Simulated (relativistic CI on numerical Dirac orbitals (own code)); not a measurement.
Rf77+: computed level list

These numbers are calculated, not measured: Dirac-Coulomb-Breit CI, KLI orbitals optimised for each configuration, model QED, unscaled Slater integrals (own radial code, finite nucleus).

Configurations in the expansion (outside the closed core [Ne]): 3s²3p⁶3d⁹, 3s²3p⁵3d¹⁰, 3s3p⁶3d¹⁰, 3s²3p⁶3d⁸4s, 3s²3p⁶3d⁸4p, 3s²3p⁴3d¹⁰4s, 3s²3p⁶3d⁸4d, 3s²3p⁵3d⁹4s, 3s²3p⁶3d⁸4f, 3s²3p⁴3d¹⁰4p, 3s²3p⁶3d⁷4s², 3s²3p⁵3d⁹4p, 3s²3p⁴3d¹⁰4d, 3s²3p⁶3d⁷4s4p, 3s3p⁵3d¹⁰4s, 3s²3p⁵3d⁹4d, 3s²3p⁶3d⁷4s4d, 3s²3p⁶3d⁸5s, 3s²3p⁶3d⁷4p², 3s3p⁵3d¹⁰4p, 3s²3p⁵3d⁹4f, 3s²3p⁵3d⁸4s², 3s3p⁶3d⁹4s, 3s²3p⁶3d⁸5p, 3s²3p⁶3d⁷4p4d, 3s3p⁵3d¹⁰4d, 3s²3p⁶3d⁸5d, 3s²3p⁵3d⁸4s4p, 3s²3p⁶3d⁸5f, 3s²3p⁶3d⁸5g, 3p⁶3d¹⁰4s, 3s²3p⁶3d⁷4d², 3s3p⁶3d⁹4p, 3s²3p⁵3d⁸4s4d, 3s²3p⁵3d⁸4p², 3s²3p⁴3d⁹4s². Levels of other configurations are missing.

The lowest level is 3s²3p⁶3d⁹ ²D5/2, with 100 % of that term; Hund's rules for 3s²3p⁶3d⁹ give ²D with J = 5/2, in agreement.

```csv
No.,Configuration,Term,J,E (10³ cm⁻¹),%,Next component (%),jj configuration (%)
1,3s²3p⁶3d⁹,²D,5/2,0.0,100,,3d5/2^5 (100)
2,3s²3p⁶3d⁹,²D,3/2,2722.6,100,,3d3/2^3 3d5/2^6 (100)
3,3s²3p⁵3d¹⁰,²P°,3/2,7662.1,100,,3p3/2^3 (100)
4,3s²3p⁵3d¹⁰,²P°,1/2,22164.7,100,,3p1/2 3p3/2^4 (100)
5,3s3p⁶3d¹⁰,²S,1/2,25590.6,100,,3s (100)
6,3s²3p⁶3d⁸4s,⁴F,9/2,28525.3,83,17 ²G,3d5/2^4 4s (100)
7,3s²3p⁶3d⁸4s,²F,7/2,28567.5,61,21 ⁴F,3d5/2^4 4s (100)
8,3s²3p⁶3d⁸4s,²D,5/2,28653.9,48,44 ⁴P,3d5/2^4 4s (100)
9,3s²3p⁶3d⁸4s,²D,3/2,28676.4,49,36 ²P,3d5/2^4 4s (100)
10,3s²3p⁶3d⁸4s,²S,1/2,28934.3,56,29 ⁴P,3d5/2^4 4s (100)
11,3s²3p⁶3d⁸4p,⁴D°,7/2,29964.8,45,26 ²F°,3d5/2^4 4p1/2 (100)
12,3s²3p⁶3d⁸4p,²G°,9/2,29980.5,41,25 ⁴G°,3d5/2^4 4p1/2 (100)
13,3s²3p⁶3d⁸4p,²P°,3/2,30087.2,30,29 ²D°,3d5/2^4 4p1/2 (100)
14,3s²3p⁶3d⁸4p,²F°,5/2,30095.8,39,30 ²D°,3d5/2^4 4p1/2 (100)
15,3s²3p⁶3d⁸4p,²P°,1/2,30364.4,66,24 ⁴D°,3d5/2^4 4p1/2 (100)
16,3s²3p⁶3d⁸4s,⁴F,7/2,31247.6,76,23 ²F,3d3/2^3 3d5/2^5 4s (100)
17,3s²3p⁶3d⁸4s,⁴F,5/2,31260.9,63,36 ²F,3d3/2^3 3d5/2^5 4s (100)
18,3s²3p⁶3d⁸4s,⁴P,5/2,31372.2,49,23 ²F,3d3/2^3 3d5/2^5 4s (100)
19,3s²3p⁶3d⁸4s,⁴P,3/2,31384.8,28,27 ²P,3d3/2^3 3d5/2^5 4s (100)
20,3s²3p⁶3d⁸4s,²G,9/2,31418.5,83,17 ⁴F,3d3/2^3 3d5/2^5 4s (100)
21,3s²3p⁶3d⁸4s,²G,7/2,31431.6,82,16 ²F,3d3/2^3 3d5/2^5 4s (100)
22,3s²3p⁶3d⁸4s,⁴P,3/2,31448.2,64,33 ²P,3d3/2^3 3d5/2^5 4s (100)
23,3s²3p⁶3d⁸4s,²P,1/2,31475.9,67,33 ⁴P,3d3/2^3 3d5/2^5 4s (100)
24,3s²3p⁶3d⁸4p,⁴G°,7/2,32682.7,54,19 ²G°,3d3/2^3 3d5/2^5 4p1/2 (100)
25,3s²3p⁶3d⁸4p,⁴F°,5/2,32696.9,38,27 ⁴D°,3d3/2^3 3d5/2^5 4p1/2 (100)
26,3s²3p⁶3d⁸4p,²D°,3/2,32805.7,26,23 ⁴D°,3d3/2^3 3d5/2^5 4p1/2 (100)
27,3s²3p⁶3d⁸4p,²D°,5/2,32824.5,28,26 ²F°,3d3/2^3 3d5/2^5 4p1/2 (100)
28,3s²3p⁶3d⁸4p,²H°,9/2,32847.0,61,29 ²G°,3d3/2^3 3d5/2^5 4p1/2 (100)
29,3s²3p⁶3d⁸4p,⁴P°,1/2,32866.3,51,28 ⁴D°,3d3/2^3 3d5/2^5 4p1/2 (100)
30,3s²3p⁶3d⁸4p,²F°,7/2,32885.0,53,33 ²G°,3d3/2^3 3d5/2^5 4p1/2 (100)
31,3s²3p⁶3d⁸4p,⁴D°,3/2,32915.3,42,31 ²P°,3d3/2^3 3d5/2^5 4p1/2 (100)
32,3s²3p⁶3d⁸4s,⁴F,3/2,34044.6,65,30 ²D,3d3/2^2 3d5/2^6 4s (100)
33,3s²3p⁶3d⁸4s,²F,5/2,34061.5,37,29 ²D,3d3/2^2 3d5/2^6 4s (100)
34,3s²3p⁶3d⁸4s,²S,1/2,34368.2,43,37 ⁴P,3d3/2^2 3d5/2^6 4s (100)
35,3s²3p⁶3d⁸4p,⁴G°,11/2,35250.5,82,18 ²H°,3d5/2^4 4p3/2 (100)
36,3s²3p⁶3d⁸4p,²D°,5/2,35275.8,56,21 ²F°,3d5/2^4 4p3/2 (97)
37,3s²3p⁶3d⁸4p,²F°,7/2,35282.7,52,32 ⁴D°,3d5/2^4 4p3/2 (97)
38,3s²3p⁶3d⁸4p,⁴F°,9/2,35282.8,56,37 ²G°,3d5/2^4 4p3/2 (98)
39,3s²3p⁶3d⁸4p,²D°,5/2,35363.5,54,24 ⁴P°,3d5/2^4 4p3/2 (97)
40,3s²3p⁶3d⁸4p,²P°,1/2,35409.9,59,24 ²S°,3d5/2^4 4p3/2 (98)
41,3s²3p⁶3d⁸4p,²F°,7/2,35416.5,47,43 ⁴D°,3d5/2^4 4p3/2 (100)
42,3s²3p⁶3d⁸4p,²P°,3/2,35421.3,50,26 ²D°,3d5/2^4 4p3/2 (97)
43,3s²3p⁶3d⁸4p,⁴G°,5/2,35475.3,47,38 ²F°,3d3/2^2 3d5/2^6 4p1/2 (100)
44,3s²3p⁶3d⁸4p,²D°,3/2,35543.2,42,30 ⁴F°,3d3/2^2 3d5/2^6 4p1/2 (100)
45,3s²3p⁶3d⁸4p,²P°,3/2,35673.9,55,15 ²D°,3d5/2^4 4p3/2 (98)
```

Energies count from the lowest computed level; ° marks odd parity. Filled j subshells are mostly left out of the jj labels.

The mean weight of the leading LS term, summed over parents, in these 45 levels is 58 %, and that of the leading jj configuration (from the same eigenvectors) 99 %, so jj coupling describes them better and the LS labels are nominal.

At this charge energies of transitions that change n are usually good to better than 1 %, and those within a shell (Δn = 0) to a few per cent.

LS names give the leading component of a level, which can be under half, so a name can repeat, a term be missing and a line seem to break the LS rules.

Timing: the run behind this needed 5.5 s (wall time) on one thread (processor not recorded).
